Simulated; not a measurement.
BeEt2(NCMe)2 (C8H16BeN2) was relaxed with PBE-D4 (def2-SVP) in these states: charge +1 doublet, neutral singlet. The geometries follow in no particular order.

A:

Cartesian coordinates in Å:
```
Be 0.011 -0.441 0.144
C 1.275 -1.781 -0.104
C 2.377 -1.142 -0.928
H 0.753 -2.613 -0.614
H 1.594 -2.104 0.905
H 3.182 -1.891 -1.123
H 2.034 -0.793 -1.924
H 2.869 -0.289 -0.415
C -1.192 -1.435 1.153
C -2.335 -0.485 1.458
H -0.640 -1.781 2.048
H -1.480 -2.305 0.533
H -3.107 -1.012 2.070
H -2.024 0.399 2.052
H -2.859 -0.124 0.549
N -0.659 0.115 -1.327
C -1.149 0.360 -2.357
C -1.757 0.659 -3.634
H -1.073 1.283 -4.244
H -2.708 1.208 -3.482
H -1.969 -0.284 -4.180
N 0.633 0.906 0.994
C 1.095 1.733 1.675
C 1.669 2.755 2.521
H 1.005 3.642 2.549
H 2.661 3.058 2.129
H 1.793 2.363 3.551
```

B:

```xyz
27

Be    0.5112    0.3671    0.1409
C     0.2616    2.1176    0.4019
C    -1.1669    2.6551    0.2781
H     0.9311    2.6539   -0.3122
H     0.6705    2.3588    1.4121
H    -1.2663    3.7538    0.4489
H    -1.5971    2.4596   -0.7308
H    -1.8575    2.1664    1.0030
C     2.1166   -0.4108    0.2525
C     2.1909   -1.9197    0.0024
H     2.5257   -0.1742    1.2637
H     2.7892    0.1244   -0.4595
H     3.2156   -2.3546    0.0860
H     1.5545   -2.4900    0.7172
H     1.8233   -2.1896   -1.0141
N    -0.1508   -0.0248   -1.4387
C    -0.3876   -0.1300   -2.5784
C    -0.6644   -0.2473   -3.9984
H    -1.7312   -0.0292   -4.2066
H    -0.4321   -1.2696   -4.3592
H    -0.0421    0.4753   -4.5641
N    -0.5590   -0.4840    1.2442
C    -1.1087   -0.9433    2.1678
C    -1.7765   -1.5043    3.3279
H    -2.0534   -2.5617    3.1432
H    -2.6955   -0.9314    3.5657
H    -1.1012   -1.4676    4.2066
```

Task: Judge from the bond lengths which geometry belongs to which state (an estimate).

Result: A is the charge +1 doublet (Be1–C2 1.859 Å, Be1–C9 1.859 Å, Be1–N22 1.709 Å); B is the neutral singlet (Be1–C2 1.787 Å, Be1–C9 1.787 Å, Be1–N22 1.757 Å).

Timing: of two timed runs behind this (PBE-D4/def2-SVP relaxation; inputs of 27 atoms), the shorter took 27 s of wall time and the longer 30 s, on 6 threads of Intel Xeon at 2.7 GHz. Launch command: `dft run in.yaml --threads 6 --pin off --events-out ev --progress --plain --max-ram 7833MiB`. The hosts were shared, so the times are rough. The program was a development build.
